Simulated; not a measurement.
Correlation energies from several functionals, in hartree. Species: Ra+ [Rn] 7s1; Zn [Ar] 3d10 4s2. All-electron calculation, non-relativistic Kohn-Sham, exchange-only LDA, spin-polarised, spherical densities, point nucleus. Program: a radial shooting solver on a logarithmic mesh with Libxc functionals. Every spin shell is full or empty, so the densities are truly spherical. Functionals are evaluated on that one density, not self-consistently.

functional      Ra+       Zn
PW92        -9.1453  -2.6504
VWN5        -9.1815  -2.6627
PBE         -5.4019  -1.3984
PBEsol      -6.0424  -1.6054
AM05        -8.6296  -2.4389
TPSS        -5.3976  -1.4027
SCAN        -5.4391  -1.4241
B95         -6.7343  -1.6734

Timing: of two timed runs behind this, the shorter needed 0.19 s of wall time and the longer 0.35 s, on one thread (processor not recorded).
